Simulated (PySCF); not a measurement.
A side-by-side comparison of computed properties.

First species: C6H8O2SSi.
SMILES with atom numbers: `[O:1]=[C:2]([CH2:3][SiH2:4][OH:5])[c:6]1[cH:7][cH:8][cH:9][s:10]1` (hydrogens: H11, H12 on C3; H13, H14 on Si4; H15 on O5; H16 on C7; H17 on C8; H18 on C9)

Second species: C₅H₆F₄Si.
InChI=1S/C5H6F4Si/c1-2-10-3-4(10,6)5(7,8)9/h2,10H,1,3H2/t4-,10-/m1/s1

Levels: PBE0/pcSseg-1 for dipole moment, HOMO energy, LUMO energy and HOMO–LUMO gap; GFN2-xTB for rotational constant A and rotational constant C. Geometries: GFN2-xTB. All species are isolated and taken at one optimised geometry, non-relativistic unless stated; the electronic structure was computed with PySCF and density fitting.

Dipoles, sizes and rotational constants follow the conformer. The torsions of the flexible species, by atom-mapped SMILES:
- `[O:1]=[C:2]([CH2:3][SiH2:4][OH:5])[c:6]1[cH:7][cH:8][cH:9][s:10]1`: O1–C2–C3–Si4 -67°, C2–C3–Si4–O5 43°, O1–C2–C6–C7 -3°, H–O5–Si4–C3 -11°
- `[CH2:1]=[CH:2][Si@@H:3]1[CH2:4][C@:5]1([F:6])[C:7]([F:8])([F:9])[F:10]`: C1–C2–Si3–C4 -156°, C4–C5–C7–F8 -166°

Values for the first species:

```
Dipole moment         : 3.88 D
HOMO energy           : -7.48 eV
LUMO energy           : -2.11 eV
HOMO–LUMO gap         : 5.37 eV
Rotational constant A : 2.172 GHz
Rotational constant C : 0.514 GHz
```

Q: Estimate the same properties for the second species, and the change in each.

A: 
| property | first | second | second less first |
| --- | --- | --- | --- |
| dipole moment | 3.88 D | 3.87 D | -0.01 D |
| HOMO energy | -7.48 eV | -7.36 eV | +0.12 eV |
| LUMO energy | -2.11 eV | -1.21 eV | +0.90 eV |
| HOMO–LUMO gap | 5.37 eV | 6.15 eV | +0.78 eV |
| rotational constant A | 2.172 GHz | 1.768 GHz | -0.404 GHz |
| rotational constant C | 0.514 GHz | 0.685 GHz | +0.171 GHz |

On the first: The dipole equals about 13.0 × 10⁻³⁰ C·m (1 D = 3.33564 × 10⁻³⁰ C·m).

On the second: The dipole matches unit charges of opposite sign 0.81 Å apart (1 e·Å = 4.8032 D).

Timing: of two timed runs behind this (PBE0/pcSseg-1 NMR shielding; inputs of 16 to 18 atoms), the shorter took 65 s of wall time and the longer 67 s, on one thread of Arm Neoverse N1 or Arm Neoverse V1. The hosts were shared with other jobs.
